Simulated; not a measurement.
Polarisabilities and homonuclear dispersion coefficients (atomic units). Calculated with a radial shooting solver on a logarithmic mesh with Libxc functionals: scalar-relativistic Kohn-Sham, exchange-only LDA, spin-polarised, spherical densities, finite nucleus; open shells are filled with parallel spins first (spin-orbit coupling, left out, can overturn this in heavy ions); Fermi nuclear charge, rms radius of each element as measured or else 0.836 A^(1/3) + 0.57 fm. Response by self-consistent Sternheimer equations with the Hartree and adiabatic exchange-only LDA kernel, the relativistic mass of each level held fixed and spin-orbit coupling left out. For heavy and open-shell atoms this level of theory can miss by tens of per cent. "Uncoupled" leaves out the induced potential. Quadrupole and octupole values are given only where no p, d or f shell is open.

| species | configuration | alpha1 (bohr^3) | alpha1, uncoupled | alpha2 (bohr^5) | alpha3 (bohr^7) | C6 | C8 | recommended alpha1 |
|---|---|---|---|---|---|---|---|---|
| Ta | [Xe] 4f14 5d3 6s2 | 86.74 | 183.4 | - | - | 1107 | - | 74 +/- 20 |
| Gd | [Xe] 4f7 5d1 6s2 | 158.2 | 322.3 | - | - | 2447 | - | 158 +/- 20 |
| Rb+ | [Kr] | 9.778 | 15.43 | 41.01 | 371.1 | 60.09 | 1370 | - |
| U | [Rn] 5f3 6d1 7s2 | 164.3 | 349.4 | - | - | - | - | 129 +/- 17 |
| Sn2+ | [Kr] 4d10 5s2 | 14.66 | 28.32 | 55.91 | 414.6 | 82.88 | 1852 | - |
| Pm+ | [Xe] 4f5 6s1 | 85.50 | 146.1 | - | - | 784.9 | - | - |

Recommended values: Schwerdtfeger and Nagle, table of static dipole polarisabilities (2023 update), measured or computed.

Timing: 6 timed runs behind this took 0.78 to 4.5 s of wall time each (median 1.6 s), on one thread (processor not recorded).
